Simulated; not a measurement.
Species: Am XVI. Configuration: [Hg].

Method: Dirac Kohn-Sham, exchange-only LDA, spin-unpolarised, spherical densities, finite nucleus; Fermi nuclear charge, rms radius 5.9048 fm; computed with a radial shooting solver on a logarithmic mesh with Libxc functionals.

Energy parts (eV):
| part | energy |
|---|---|
| total | -827518.31 |
| kinetic | 1030354.97 |
| electron-nucleus | -2129808.22 |
| Hartree | 284804.26 |
| exchange | -12869.32 |

Orbitals (lengths in bohr, moments of r in powers of bohr):
1s1/2: occ. 2; eigenvalue (eV) -125261.2; <1/r> 129.7; <r^4> 1.656e-07
2s1/2: occ. 2; eigenvalue (eV) -23908.63; <1/r> 33.04; <r^4> 0.00002208
2p1/2: occ. 2; eigenvalue (eV) -23125.17; <1/r> 33.06; <r^4> 0.00001246
2p3/2: occ. 4; eigenvalue (eV) -18635.97; <1/r> 23.65; <r^4> 0.00002485
3s1/2: occ. 2; eigenvalue (eV) -6302.908; <1/r> 11.98; <r^4> 0.0007840
3p1/2: occ. 2; eigenvalue (eV) -5938.311; <1/r> 11.91; <r^4> 0.0006588
3p3/2: occ. 4; eigenvalue (eV) -4895.251; <1/r> 9.413; <r^4> 0.001088
3d3/2: occ. 4; eigenvalue (eV) -4310.743; <1/r> 9.319; <r^4> 0.0006824
3d5/2: occ. 6; eigenvalue (eV) -4102.800; <1/r> 8.833; <r^4> 0.0007862
4s1/2: occ. 2; eigenvalue (eV) -1835.528; <1/r> 5.150; <r^4> 0.01561
4p1/2: occ. 2; eigenvalue (eV) -1668.293; <1/r> 5.047; <r^4> 0.01570
4p3/2: occ. 4; eigenvalue (eV) -1390.935; <1/r> 4.187; <r^4> 0.02466
4d3/2: occ. 4; eigenvalue (eV) -1122.929; <1/r> 4.014; <r^4> 0.02527
4d5/2: occ. 6; eigenvalue (eV) -1072.353; <1/r> 3.842; <r^4> 0.02855
4f5/2: occ. 6; eigenvalue (eV) -719.6567; <1/r> 3.593; <r^4> 0.02830
4f7/2: occ. 8; eigenvalue (eV) -706.0516; <1/r> 3.529; <r^4> 0.02999
5s1/2: occ. 2; eigenvalue (eV) -616.6946; <1/r> 2.341; <r^4> 0.2555
5p1/2: occ. 2; eigenvalue (eV) -548.9165; <1/r> 2.238; <r^4> 0.2953
5p3/2: occ. 4; eigenvalue (eV) -477.4027; <1/r> 1.926; <r^4> 0.4496
5d3/2: occ. 4; eigenvalue (eV) -375.3615; <1/r> 1.738; <r^4> 0.6435
5d5/2: occ. 6; eigenvalue (eV) -363.9216; <1/r> 1.678; <r^4> 0.7168
6s1/2: occ. 2; eigenvalue (eV) -278.7109; <1/r> 1.169; <r^4> 3.191

The highest occupied level is 6s1/2 at -278.71 eV. The density falls to 0.001 e/bohr^3 at r = 2.21 bohr. For comparison, the ionisation energy in NIST's Atomic Spectra Database is 284 eV (theoretical). In exact Kohn-Sham theory the highest level is minus the ionisation energy; the functional's error, spin-orbit coupling or QED terms that a run lacks, the filling of open shells and the uncertainty of a tabulated value can all part the two. The electron density at the nucleus is 7.85e+06 e/bohr^3. Summed over all electrons, <r^2> = 18.55 bohr^2, which gives a Langevin (diamagnetic) susceptibility term of -14.7 x 10^-6 cm^3/mol.

Run time: the calculation behind this needed 0.16 s (wall time) on one thread (processor not recorded).
